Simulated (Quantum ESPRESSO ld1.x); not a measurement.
The thorium ion Th+, 89 electrons, occupied as [Rn] 6d1 7s2. Method: non-relativistic Kohn-Sham, LDA (Slater exchange, Perdew-Zunger correlation), spin-unpolarised, spherical densities, point nucleus; relativity is left out, which matters for an element this heavy; computed with ld1.x of Quantum ESPRESSO 7.5.

X-ray form factor f0, the Fourier transform of the density (f0(0) = 89):

sin(theta)/lambda (1/angstrom)  f0 (electrons)
0.05                                    87.324
0.1                                     83.391
0.15                                    78.883
0.2                                     74.490
0.25                                    70.320
0.3                                     66.425
0.4                                     59.569
0.5                                     53.713
0.6                                     48.538
0.8                                     40.020
1                                       33.664
1.25                                    27.505
1.5                                     22.552
2                                       16.161

The calculation behind this took 1.8 s on one thread of Intel Xeon at 2.6 GHz. The host was shared with other jobs.
